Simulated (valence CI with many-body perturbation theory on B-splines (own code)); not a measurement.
E1 transitions of Cm⁸⁹⁺

Calculated by configuration interaction combined with many-body perturbation theory (CI+MBPT): five valence electrons over a frozen Dirac-Fock core [He], radial functions for each j: 11 s, 11 p, 10 d, 8 f, 5 g, 2 h, with the one-electron correlation potential Σ1 (screened to all orders), the two-electron term Σ2, the three-electron term Σ3, Breit, model QED; selected single and double excitations, second order for the rest, scaled by the run's own slope (own B-spline code, finite nucleus).

The last digits are not significant, and no measured levels were compared; by estimate large intervals hold to a few tenths of a per cent, small ones and those within an open d or f shell to about a per cent. Among the levels kept, up to 7600 cm⁻¹ of a level comes from second order outside the variational space, and about a tenth of that is noise between levels of different J, which matters for small intervals.

Lines 151 to 200 of 600 in falling wavelength, among levels below 1961.9 Ry, chosen from the strongest by gf and those to the six lowest levels. Wavelengths and rates use the calculated energies. Electric multipoles are in the length gauge, E1 and E2 with the static RPA response of the core. Weak lines are less certain than strong ones. Lines between different terms over intervals too small for the method are left out, as are lines whose strength nearly cancels. The highest levels of a list are the least certain.

Levels are named by their leading jj configuration (3d3/2^4 stands for four electrons in 3d with j = 3/2), which in mixed levels can hold well under half, so a name can repeat and another be missing. Letters in brackets count levels of one name in rising energy.

```
λ vac (nm)                               Upper                               Lower   A (s⁻¹)  S (a.u.)
    0.7714  (2s 2p1/2 2p3/2^2 3p3/2) J=7/2 [b]         (2s 2p1/2 2p3/2^2 3s) J=7/2  1.28e+13  2.32e-02
    0.7713  (2s^2 2p1/2 2p3/2 3d3/2) J=5/2 [b]      (2s^2 2p1/2 2p3/2 3p1/2) J=5/2  5.05e+12  6.87e-03
    0.7708  (2s 2p1/2^2 2p3/2 3p3/2) J=5/2 [a]     (2s 2p1/2^2 2p3/2 3s) J=3/2 [a]  7.17e+12  9.73e-03
    0.7700  (2s 2p1/2 2p3/2^2 3p3/2) J=5/2 [a]     (2s 2p1/2 2p3/2^2 3s) J=5/2 [a]  1.24e+13  1.68e-02
    0.7699  (2s 2p1/2 2p3/2^2 3p3/2) J=3/2 [c]     (2s 2p1/2 2p3/2^2 3s) J=1/2 [a]  2.07e+13  1.86e-02
    0.7695  (2s 2p1/2^2 2p3/2 3p3/2) J=1/2 [a]     (2s 2p1/2^2 2p3/2 3s) J=3/2 [a]  1.51e+13  6.80e-03
    0.7687      (2s 2p1/2^2 2p3/2 3p3/2) J=7/2         (2s 2p1/2^2 2p3/2 3s) J=5/2  1.62e+13  2.91e-02
    0.7687  (2s 2p1/2 2p3/2^2 3p3/2) J=3/2 [a]     (2s 2p1/2 2p3/2^2 3s) J=3/2 [a]  1.03e+13  9.21e-03
    0.7685  (2s^2 2p1/2 2p3/2 3p3/2) J=3/2 [a]     (2s^2 2p1/2 2p3/2 3s) J=3/2 [a]  2.37e+12  2.12e-03
    0.7684  (2s^2 2p1/2 2p3/2 3d3/2) J=3/2 [b]      (2s^2 2p1/2 2p3/2 3p1/2) J=5/2  3.41e+12  3.05e-03
    0.7671  (2s 2p1/2^2 2p3/2 3p3/2) J=3/2 [b]     (2s 2p1/2^2 2p3/2 3s) J=3/2 [b]  1.04e+13  9.27e-03
    0.7669      (2s^2 2p3/2^2 3p3/2) J=3/2 [b]             (2s^2 2p3/2^2 3s) J=1/2  2.06e+13  1.84e-02
    0.7655          (2s^2 2p1/2^2 3p3/2) J=3/2             (2s^2 2p1/2^2 3s) J=1/2  2.37e+13  2.10e-02
    0.7639  (2s 2p1/2 2p3/2^2 3p3/2) J=5/2 [b]     (2s 2p1/2 2p3/2^2 3s) J=5/2 [b]  1.52e+13  2.00e-02
    0.7636  (2s^2 2p1/2 2p3/2 3d3/2) J=3/2 [b]  (2s^2 2p1/2 2p3/2 3p1/2) J=3/2 [a]  2.79e+12  2.46e-03
    0.7635  (2s^2 2p1/2 2p3/2 3p3/2) J=3/2 [b]     (2s^2 2p1/2 2p3/2 3s) J=3/2 [b]  6.05e+12  5.32e-03
    0.7628  (2s 2p1/2^2 2p3/2 3p3/2) J=3/2 [a]         (2s 2p1/2^2 2p3/2 3s) J=5/2  3.62e+12  3.17e-03
    0.7627  (2s^2 2p1/2 2p3/2 3d5/2) J=5/2 [b]         (2s 2p1/2^2 2p3/2 3s) J=5/2  2.60e+12  3.41e-03
    0.7598  (2s^2 2p1/2 2p3/2 3p3/2) J=5/2 [b]     (2s^2 2p1/2 2p3/2 3s) J=3/2 [b]  1.19e+13  1.55e-02
    0.7596  (2s 2p1/2^2 2p3/2 3p3/2) J=3/2 [b]         (2s 2p1/2^2 2p3/2 3s) J=1/2  1.33e+13  1.15e-02
    0.7582  (2s^2 2p1/2 2p3/2 3p3/2) J=3/2 [b]         (2s^2 2p1/2 2p3/2 3s) J=5/2  2.21e+12  1.90e-03
    0.7571  (2s^2 2p1/2 2p3/2 3p3/2) J=3/2 [b]         (2s^2 2p1/2 2p3/2 3s) J=1/2  7.97e+12  6.83e-03
    0.7564  (2s^2 2p1/2 2p3/2 3d3/2) J=1/2 [b]  (2s^2 2p1/2 2p3/2 3p1/2) J=3/2 [a]  4.87e+12  2.08e-03
    0.7558  (2s 2p1/2^2 2p3/2 3p3/2) J=1/2 [b]         (2s 2p1/2^2 2p3/2 3s) J=1/2  1.91e+13  8.15e-03
    0.7552  (2s 2p1/2 2p3/2^2 3p3/2) J=3/2 [b]     (2s 2p1/2 2p3/2^2 3s) J=3/2 [a]  7.16e+12  6.09e-03
    0.7547  (2s^2 2p1/2 2p3/2 3p3/2) J=5/2 [b]         (2s^2 2p1/2 2p3/2 3s) J=5/2  1.23e+13  1.57e-02
    0.7505  (2s^2 2p1/2 2p3/2 3p3/2) J=3/2 [b]     (2s^2 2p1/2 2p3/2 3s) J=3/2 [a]  8.82e+12  7.37e-03
    0.7504  (2s 2p1/2^2 2p3/2 3p3/2) J=5/2 [a]         (2s 2p1/2^2 2p3/2 3s) J=5/2  1.06e+13  1.32e-02
    0.7490          (2s^2 2p3/2^2 3d5/2) J=9/2         (2s 2p1/2 2p3/2^2 3s) J=7/2  1.25e+12  2.60e-03
    0.7471      (2s^2 2p3/2^2 3p3/2) J=3/2 [a]             (2s^2 2p3/2^2 3s) J=3/2  1.80e+13  1.48e-02
    0.7438  (2s 2p1/2 2p3/2^2 3p3/2) J=5/2 [b]         (2s 2p1/2 2p3/2^2 3s) J=7/2  5.77e+12  7.03e-03
    0.7434  (2s^2 2p1/2 2p3/2 3p3/2) J=1/2 [b]     (2s^2 2p1/2 2p3/2 3s) J=3/2 [b]  1.97e+13  7.98e-03
    0.7398      (2s^2 2p3/2^2 3p3/2) J=3/2 [a]             (2s^2 2p3/2^2 3s) J=5/2  4.62e+12  3.69e-03
    0.7374  (2s^2 2p1/2 2p3/2 3p3/2) J=1/2 [b]         (2s^2 2p1/2 2p3/2 3s) J=1/2  6.75e+12  2.67e-03
    0.7348  (2s 2p1/2 2p3/2^2 3p3/2) J=3/2 [b]     (2s 2p1/2 2p3/2^2 3s) J=5/2 [a]  3.73e+12  2.92e-03
    0.7292      (2s^2 2p3/2^2 3p3/2) J=3/2 [b]             (2s^2 2p3/2^2 3s) J=3/2  2.97e+12  2.27e-03
    0.7283  (2s 2p1/2^2 2p3/2 3p3/2) J=5/2 [b]     (2s 2p1/2^2 2p3/2 3s) J=3/2 [a]  2.53e+12  2.89e-03
    0.7152          (2s^2 2p1/2^2 6d3/2) J=3/2          (2s^2 2p1/2^2 5p1/2) J=1/2  1.30e+13  9.35e-03
    0.7072          (2s^2 2p1/2^2 6p3/2) J=3/2             (2s^2 2p1/2^2 5s) J=1/2  5.56e+12  3.89e-03
    0.5449          (2s^2 2p1/2^2 5p1/2) J=1/2          (2s^2 2p1/2^2 4d3/2) J=3/2  3.95e+13  6.30e-03
    0.5412             (2s^2 2p1/2^2 5s) J=1/2          (2s^2 2p1/2^2 4p3/2) J=3/2  7.57e+13  1.18e-02
    0.5100          (2s^2 2p1/2^2 5d3/2) J=3/2          (2s^2 2p1/2^2 4f5/2) J=5/2  5.62e+12  1.47e-03
    0.5098          (2s^2 2p1/2^2 5p3/2) J=3/2          (2s^2 2p1/2^2 4d5/2) J=5/2  1.84e+13  4.82e-03
    0.5041          (2s^2 2p1/2^2 5g7/2) J=7/2  (2s 2p1/2^2 2p3/2 3d5/2) J=7/2 [b]  3.48e+12  1.76e-03
    0.5002          (2s^2 2p1/2^2 5g9/2) J=9/2  (2s 2p1/2^2 2p3/2 3d5/2) J=7/2 [b]  9.92e+13  6.12e-02
    0.4945          (2s^2 2p1/2^2 5g7/2) J=7/2          (2s^2 2p1/2^2 4f7/2) J=7/2  6.28e+12  3.00e-03
    0.4907          (2s^2 2p1/2^2 5g9/2) J=9/2          (2s^2 2p1/2^2 4f7/2) J=7/2  1.79e+14  1.04e-01
    0.4879          (2s^2 2p1/2^2 5f5/2) J=5/2          (2s^2 2p1/2^2 4d5/2) J=5/2  1.15e+13  3.95e-03
    0.4857          (2s^2 2p1/2^2 5g7/2) J=7/2          (2s^2 2p1/2^2 4f5/2) J=5/2  2.70e+14  1.22e-01
    0.4816          (2s^2 2p1/2^2 5f7/2) J=7/2          (2s^2 2p1/2^2 4d5/2) J=5/2  1.69e+14  7.45e-02
```

Timing: the calculation behind this needed 2.6 min on one thread of Arm Neoverse V1. The host was shared with other jobs, which can slow a run.
